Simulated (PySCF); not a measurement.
**What settings do to a single point of [TlF2]+**

The sound run of [TlF2]+ (singlet) uses PySCF 2.14.0, RKS PBE0, Tl def2-SVP with ECP60, F def2-SVP; non-relativistic Hamiltonian with scalar-relativistic core potentials where named; density fitting; no spin-orbit coupling, grid (50, 194), threshold 1e-8 Eh and 55 cycles, at the relaxed geometry:

```xyz
3

Tl    0.0000    0.0000    0.3955
F     1.9236    0.0000    0.3965
F    -1.9236    0.0000    0.3965
```

There Tl1 has a Mulliken charge of 1.48 e and the dipole about the centre of mass is 0.00 D. Each run below changes one thing and starts from free metal ions and neutral atoms unless it says otherwise; with 55 cycles, smearing, a level shift and second-order steps follow where DIIS fails, and their cycles count. Energy shifts count from the sound run.

```csv
change,outcome,cycles,energy shift (eV),largest force component (eV/Å),charge on Tl1 (e),dipole about the centre of mass (D)
start from a density of up to 30 smeared cycles (not counted),converged,6,0.0000,0.00,1.48,0.00
```

Task: One further run converged with energy shift (eV) 3.92, largest force component (eV/Å) 5.83, charge on Tl1 (e) 1.43, dipole about the centre of mass (D) 0.01. Which change was it?
A. grid (15, 26)
B. charge changed by +1, spin kept, limit 93 cycles
C. threshold 1e-05

Result: A.

Task: And the other changes listed?

Result: 
```tsv
change	outcome	cycles	energy shift (eV)	largest force component (eV/Å)	charge on Tl1 (e)	dipole about the centre of mass (D)
threshold 1e-05	converged	6	0.0000	0.00	1.48	0.00
charge changed by +1, spin kept, limit 93 cycles	refused	–	–	–	–	–
```

Unsound on purpose, so not properties of the compound: grid (15, 26).

Forces carry noise of the integration grid, about 0.01 to 0.03 eV/Å.

Run times: 5 of the runs behind this (PySCF; inputs of 3 atoms) took 0.6 to 5.3 s of wall time each (median 0.8 s), on 2 threads of Arm Neoverse V2. The hosts were shared with other jobs.
